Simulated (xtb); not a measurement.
xtb input (GFN1-xTB):

```bash
xtb mol.xyz --gfn 1 --sp --chrg 1 --uhf 0
```
mol.xyz:
```
17

C      2.66833323     0.64000169    -0.50376979
C      1.49614703    -0.14885321     0.07224085
C      0.16098951     0.46573101    -0.34471914
C     -1.06440459    -0.18465485     0.12773369
O     -0.94124666    -1.35798936     0.61776455
C     -2.38068428     0.47285149     0.06617746
H      2.65923635     1.67618312    -0.16075641
H      2.64794578     0.64338981    -1.59512356
H      3.61173823     0.19550606    -0.19064570
H      1.53937031    -1.18639894    -0.26229280
H      1.55355509    -0.16711335     1.16287367
H      0.05317962     0.46418948    -1.44495238
H      0.08462130     1.53058405    -0.09115576
H     -2.43942327     1.15065539    -0.78458676
H     -2.47171302     1.09149905     0.96999171
H     -3.20865767    -0.23656138     0.05249095
H     -1.78216476    -1.76847534     0.89606205
```

End of the output:

```
     8   1 H    0.998 --     1 C    0.985
     9   1 H    0.996 --     1 C    0.979
    10   1 H    1.001 --     2 C    0.975
    11   1 H    1.000 --     2 C    0.974
    12   1 H    0.991 --     3 C    0.878
    13   1 H    0.995 --     3 C    0.928
    14   1 H    0.988 --     6 C    0.957
    15   1 H    0.983 --     6 C    0.907
    16   1 H    0.987 --     6 C    0.964
    17   1 H    0.828 --     5 O    0.798
 ---------------------------------------------------------------------------

Topologies differ in total number of bonds
Writing topology from bond orders to xtbtopo.mol

 dipole moment from electron density (au)
     X       Y       Z
  -2.4782  -0.0384   0.2159  total (Debye):    6.324

           -------------------------------------------------
          | TOTAL ENERGY              -20.728348623929 Eh   |
          | GRADIENT NORM               0.022051295763 Eh/α |
          | HOMO-LUMO GAP               2.375793810208 eV   |
           -------------------------------------------------

------------------------------------------------------------------------
------------------------------------------------------------------------
Note: The following floating-point exceptions are signalling: IEEE_DENORMAL
normal termination of xtb
 total:
 SCF:
```
